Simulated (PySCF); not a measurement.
Isomers of C5H13FOSi2.

All values: PBE0/pcSseg-1 (PySCF) at GFN2-xTB geometries, gas phase, one conformer each.

Question: Rank by HOMO energy, lowest first.
A. `[CH3:1][CH2:2][O:3][CH2:4]/[C:5]([SiH3:6])=[CH:7]/[SiH2:8][F:9]` with C1–C2–O3–C4 -75°, C2–O3–C4–C5 170°, O3–C4–C5–Si6 -22°, C5–C7–Si8–F9 -178°
B. `[OH:1][SiH2:2]/[C:3](=[CH:4]\[CH2:5][SiH3:6])[CH2:7][CH2:8][F:9]` with H–O1–Si2–C3 51°, O1–Si2–C3–C4 93°, C3–C4–C5–Si6 97°, Si2–C3–C7–C8 88°, C3–C7–C8–F9 -67°
C. `[CH3:1][O:2][C@@H:3]([F:4])[SiH2:5][SiH2:6][CH:7]1[CH2:8][CH2:9]1` with C1–O2–C3–F4 67°, O2–C3–Si5–Si6 -49°, C3–Si5–Si6–C7 -63°, Si5–Si6–C7–C8 -151°
D. `[CH3:1]/[C:2](=[CH:3]\[CH2:4][SiH3:5])[O:6][SiH2:7][CH2:8][F:9]` with C2–C3–C4–Si5 91°, C1–C2–O6–Si7 -10°, C2–O6–Si7–C8 -179°, O6–Si7–C8–F9 180°
E. `[CH3:1][O:2][CH2:3][Si@@H:4]1[CH2:5][SiH2:6][C@H:7]([F:8])[CH2:9]1` with C1–O2–C3–Si4 -179°, O2–C3–Si4–C5 -64°, C3–Si4–C5–Si6 -102°, Si4–C5–Si6–C7 5°, C5–Si6–C7–F8 88°, Si6–C7–C9–Si4 42°
F. `[CH3:1][CH2:2][O:3][SiH2:4][CH2:5]/[C:6]([SiH3:7])=[CH:8]/[F:9]` with C1–C2–O3–Si4 -176°, C2–O3–Si4–C5 -178°, O3–Si4–C5–C6 59°, Si4–C5–C6–Si7 81°

Answer: C (-7.81 eV), A (-7.54 eV), E (-7.37 eV), B (-7.13 eV), F (-6.88 eV), D (-6.33 eV).

Question: Rank by dipole moment, lowest first.
A. `[CH3:1][O:2][CH2:3][Si@@H:4]1[CH2:5][SiH2:6][C@H:7]([F:8])[CH2:9]1` with C1–O2–C3–Si4 -179°, O2–C3–Si4–C5 -64°, C3–Si4–C5–Si6 -102°, Si4–C5–Si6–C7 5°, C5–Si6–C7–F8 88°, Si6–C7–C9–Si4 42°
B. `[CH3:1][O:2][CH2:3][SiH2:4][CH2:5]/[C:6]([SiH3:7])=[CH:8]\[F:9]` with C1–O2–C3–Si4 177°, O2–C3–Si4–C5 53°, C3–Si4–C5–C6 -178°, Si4–C5–C6–Si7 96°
C. `[OH:1][SiH2:2]/[C:3](=[CH:4]\[CH2:5][SiH3:6])[CH2:7][CH2:8][F:9]` with H–O1–Si2–C3 51°, O1–Si2–C3–C4 93°, C3–C4–C5–Si6 97°, Si2–C3–C7–C8 88°, C3–C7–C8–F9 -67°
D. `[CH3:1][CH2:2][O:3][Si@@H:4]1[CH2:5][SiH2:6][C@H:7]([F:8])[CH2:9]1` with C1–C2–O3–Si4 169°, C2–O3–Si4–C5 -71°, O3–Si4–C5–Si6 -129°, Si4–C5–Si6–C7 -6°, C5–Si6–C7–F8 155°, Si6–C7–C9–Si4 -45°
E. `[CH3:1][CH2:2][O:3][CH2:4]/[C:5]([SiH3:6])=[CH:7]/[SiH2:8][F:9]` with C1–C2–O3–C4 -75°, C2–O3–C4–C5 170°, O3–C4–C5–Si6 -22°, C5–C7–Si8–F9 -178°
F. `[CH3:1]/[C:2](=[CH:3]\[CH2:4][SiH3:5])[O:6][SiH2:7][CH2:8][F:9]` with C2–C3–C4–Si5 91°, C1–C2–O6–Si7 -10°, C2–O6–Si7–C8 -179°, O6–Si7–C8–F9 180°

Answer: A (0.67 D), B (1.16 D), F (2.18 D), C (3.11 D), D (3.36 D), E (3.62 D).

Question: Rank by the lowest IAO charge on any atom, lowest value first.
A. `[CH2:1]=[C:2]([F:3])[CH2:4][Si@:5]([CH3:6])([SiH3:7])[O:8][CH3:9]` with C1–C2–C4–Si5 99°, C2–C4–Si5–C6 70°, C4–Si5–O8–C9 179°
B. `[CH3:1][O:2][CH2:3][Si@@H:4]1[CH2:5][SiH2:6][C@H:7]([F:8])[CH2:9]1` with C1–O2–C3–Si4 -179°, O2–C3–Si4–C5 -64°, C3–Si4–C5–Si6 -102°, Si4–C5–Si6–C7 5°, C5–Si6–C7–F8 88°, Si6–C7–C9–Si4 42°
C. `[CH3:1][O:2][CH2:3][SiH2:4][CH2:5]/[C:6]([SiH3:7])=[CH:8]\[F:9]` with C1–O2–C3–Si4 177°, O2–C3–Si4–C5 53°, C3–Si4–C5–C6 -178°, Si4–C5–C6–Si7 96°
D. `[CH3:1][CH2:2][O:3][CH2:4]/[C:5]([SiH3:6])=[CH:7]/[SiH2:8][F:9]` with C1–C2–O3–C4 -75°, C2–O3–C4–C5 170°, O3–C4–C5–Si6 -22°, C5–C7–Si8–F9 -178°
E. `[CH3:1][O:2][C@@H:3]([F:4])[SiH2:5][SiH2:6][CH:7]1[CH2:8][CH2:9]1` with C1–O2–C3–F4 67°, O2–C3–Si5–Si6 -49°, C3–Si5–Si6–C7 -63°, Si5–Si6–C7–C8 -151°
F. `[CH3:1][CH2:2][O:3][Si@@H:4]1[CH2:5][SiH2:6][C@H:7]([F:8])[CH2:9]1` with C1–C2–O3–Si4 169°, C2–O3–Si4–C5 -71°, O3–Si4–C5–Si6 -129°, Si4–C5–Si6–C7 -6°, C5–Si6–C7–F8 155°, Si6–C7–C9–Si4 -45°

Answer: F (-0.872 e), B (-0.833 e), A (-0.733 e), D (-0.549 e), C (-0.531 e), E (-0.404 e).

All values together:

```tsv
SMILES	μ (D)	HOMO (eV)	LUMO (eV)	lowest IAO charge (e)	highest IAO charge (e)	lowest Hirshfeld charge (e)	highest Hirshfeld charge (e)
O[SiH2]/C(=C\C[SiH3])CCF	3.11	-7.13	-0.66	-0.794 (O)	+0.991 (Si)	-0.315 (O)	+0.377 (Si)
CCO[Si@@H]1C[SiH2][C@H](F)C1	3.36	-7.85	0.49	-0.872 (C)	+1.141 (Si)	-0.259 (C)	+0.421 (Si)
COC[SiH2]C/C([SiH3])=C\F	1.16	-7.04	0.06	-0.531 (C)	+0.784 (Si)	-0.159 (C)	+0.338 (Si)
C=C(F)C[Si@](C)([SiH3])OC	1.88	-7.04	0.02	-0.733 (C)	+1.026 (Si)	-0.227 (O)	+0.370 (Si)
CCO[SiH2]C/C([SiH3])=C/F	2.28	-6.88	-0.12	-0.647 (O)	+1.011 (Si)	-0.216 (O)	+0.395 (Si)
CO[C@@H](F)[SiH2][SiH2]C1CC1	1.16	-7.81	0.17	-0.404 (C)	+0.478 (Si)	-0.132 (F/C)	+0.249 (Si)
COC[Si@@H]1C[SiH2][C@H](F)C1	0.67	-7.37	0.63	-0.833 (C)	+0.921 (Si)	-0.251 (C)	+0.368 (Si)
CCOC/C([SiH3])=C/[SiH2]F	3.62	-7.54	-0.98	-0.549 (F)	+1.089 (Si)	-0.218 (F)	+0.417 (Si)
C/C(=C\C[SiH3])O[SiH2]CF	2.18	-6.33	0.33	-0.604 (O)	+1.008 (Si)	-0.198 (O)	+0.401 (Si)
```

Conformers: `[OH:1][SiH2:2]/[C:3](=[CH:4]\[CH2:5][SiH3:6])[CH2:7][CH2:8][F:9]` with H–O1–Si2–C3 51°, O1–Si2–C3–C4 93°, C3–C4–C5–Si6 97°, Si2–C3–C7–C8 88°, C3–C7–C8–F9 -67°; `[CH3:1][CH2:2][O:3][Si@@H:4]1[CH2:5][SiH2:6][C@H:7]([F:8])[CH2:9]1` with C1–C2–O3–Si4 169°, C2–O3–Si4–C5 -71°, O3–Si4–C5–Si6 -129°, Si4–C5–Si6–C7 -6°, C5–Si6–C7–F8 155°, Si6–C7–C9–Si4 -45°; `[CH3:1][O:2][CH2:3][SiH2:4][CH2:5]/[C:6]([SiH3:7])=[CH:8]\[F:9]` with C1–O2–C3–Si4 177°, O2–C3–Si4–C5 53°, C3–Si4–C5–C6 -178°, Si4–C5–C6–Si7 96°; `[CH2:1]=[C:2]([F:3])[CH2:4][Si@:5]([CH3:6])([SiH3:7])[O:8][CH3:9]` with C1–C2–C4–Si5 99°, C2–C4–Si5–C6 70°, C4–Si5–O8–C9 179°; `[CH3:1][CH2:2][O:3][SiH2:4][CH2:5]/[C:6]([SiH3:7])=[CH:8]/[F:9]` with C1–C2–O3–Si4 -176°, C2–O3–Si4–C5 -178°, O3–Si4–C5–C6 59°, Si4–C5–C6–Si7 81°; `[CH3:1][O:2][C@@H:3]([F:4])[SiH2:5][SiH2:6][CH:7]1[CH2:8][CH2:9]1` with C1–O2–C3–F4 67°, O2–C3–Si5–Si6 -49°, C3–Si5–Si6–C7 -63°, Si5–Si6–C7–C8 -151°; `[CH3:1][O:2][CH2:3][Si@@H:4]1[CH2:5][SiH2:6][C@H:7]([F:8])[CH2:9]1` with C1–O2–C3–Si4 -179°, O2–C3–Si4–C5 -64°, C3–Si4–C5–Si6 -102°, Si4–C5–Si6–C7 5°, C5–Si6–C7–F8 88°, Si6–C7–C9–Si4 42°; `[CH3:1][CH2:2][O:3][CH2:4]/[C:5]([SiH3:6])=[CH:7]/[SiH2:8][F:9]` with C1–C2–O3–C4 -75°, C2–O3–C4–C5 170°, O3–C4–C5–Si6 -22°, C5–C7–Si8–F9 -178°; `[CH3:1]/[C:2](=[CH:3]\[CH2:4][SiH3:5])[O:6][SiH2:7][CH2:8][F:9]` with C2–C3–C4–Si5 91°, C1–C2–O6–Si7 -10°, C2–O6–Si7–C8 -179°, O6–Si7–C8–F9 180°.

Time and hardware: 9 timed runs behind this (PBE0/pcSseg-1 NMR shielding; inputs of 22 atoms) needed 43 s to 2 min of wall time each (median 70 s), on one thread of various AMD EPYC, Arm Neoverse and Intel Xeon processors. The hosts were shared with other jobs.
